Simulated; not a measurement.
# Ligand exchange: C3H7Cl + C2H6OSi2 → C3H8O + C2H5ClSi2

Species: C3H7Cl (1-chloropropane) `CCCCl`, singlet; C2H6OSi2 `O[SiH2]C#C[SiH3]`, singlet; C3H8O (1-propanol) `CCCO`, singlet; C2H5ClSi2 `[SiH3]C#C[SiH2]Cl`, singlet. The partners trade Cl for OH: C–Cl and Si–OH bonds give way to C–OH and Si–Cl.

Shapes, held fixed at every level: PBE0-D4/def2-TZVP. Flexible molecules stand in one conformer, not always the lowest. Programs: an electronic-structure code. Electronic energies: no zero-point or thermal term.

**Question.** Estimate ΔE of this reaction.

**Answer.** The highest level, CCSD(T)/CBS estimate, gives ΔE = +28.5 kJ/mol; the levels span +21.3 to +28.5. The column of differences is taken from that level and isn't an error. No measured value is set beside it here. The CBS estimate extrapolates MP2 from def2-TZVPP and def2-QZVPP and adds CCSD(T) − MP2 in the triple-zeta set, cores frozen. Core time is wall time times threads, on shared x86 and Arm servers, and rough.

```
                level                   kind  ΔE (kJ/mol)  less CCSD(T)/CBS estimate core time (sum over the molecules)
        HF/def2-TZVPP           Hartree–Fock        +24.7                       -3.8                                  –
    PBE-D4/def2-TZVPP                    GGA        +21.3                       -7.2                               27 s
   PBE0-D4/def2-TZVPP          global hybrid        +21.3                       -7.2                               33 s
r2SCAN0-D4/def2-TZVPP          global hybrid        +24.8                       -3.7                               49 s
   CCSD(T)/def2-TZVPP  coupled cluster or CI        +27.4                       -1.1                             12 min
      CCSD/def2-TZVPP  coupled cluster or CI        +26.7                       -1.8                                  –
 CCSD(T)/CBS estimate  coupled cluster or CI        +28.5                        0.0                             15 min
```

Timing: 18 of the runs behind this (inputs of 10 to 12 atoms) needed 2.5 s to 7.6 min of wall time each (median 6.3 s), on 2 to 4 threads of Arm Neoverse V1 (where recorded), plus one NVIDIA H100 GPU for one of the runs. Of these: PBE-D4/def2-TZVPP single point (4 runs, 10 to 12 atoms), 2.5 to 4.7 s each on 2 to 4 threads; PBE0-D4/def2-TZVP vibrational analysis (2 runs, 11 to 12 atoms), 2.4 to 3.3 min each on 2 threads. This isn't a like-for-like benchmark. Some hosts and some GPUs were shared with other jobs. The program was a development build.
